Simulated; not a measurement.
Results of a calculation; reference values are marked as such.
Species: La45+. Configuration: [He] 2s2 2p5 3s2 3d1 (not the ground configuration).

Code: a radial shooting solver on a logarithmic mesh with Libxc functionals. Model: scalar-relativistic Kohn-Sham, PBE, spin-unpolarised, spherical densities, finite nucleus; Fermi nuclear charge, rms radius 4.855 fm.

Energy parts (eV):
part                      energy
total                 -172499.95
kinetic                185022.55
electron-nucleus      -372269.84
Hartree                 17464.77
exchange-correlation    -2717.43

Orbitals (lengths in bohr, moments of r in powers of bohr; r(90%) holds 90 % of the orbital's charge):
| orbital | occ. | eigenvalue (eV) | <r^4> | r(90%) | <r> |
|---|---|---|---|---|---|
| 1s | 2 | -42005.29 | 1.905e-06 | 0.0451 | 0.02504 |
| 2s | 2 | -9147.934 | 0.0002859 | 0.162 | 0.1052 |
| 2p | 5 | -8557.917 | 0.0002026 | 0.149 | 0.09179 |
| 3s | 2 | -3701.609 | 0.007634 | 0.366 | 0.2524 |
| 3p | 0 | -3519.141 | 0.007102 | 0.361 | 0.2440 |
| 3d | 1 | -3326.697 | 0.004522 | 0.324 | 0.2136 |
| 4s | 0 | -1983.202 | 0.08181 | 0.655 | 0.4662 |

The highest occupied level is 3d at -3326.7 eV. The configuration is held as typed, so some empty levels lie below it. Summed over all electrons, <r^2> = 0.2763 bohr^2, which gives a Langevin (diamagnetic) susceptibility term of -0.219 x 10^-6 cm^3/mol.

Timing: the calculation behind this needed 0.06 s of wall time on one thread (processor not recorded).
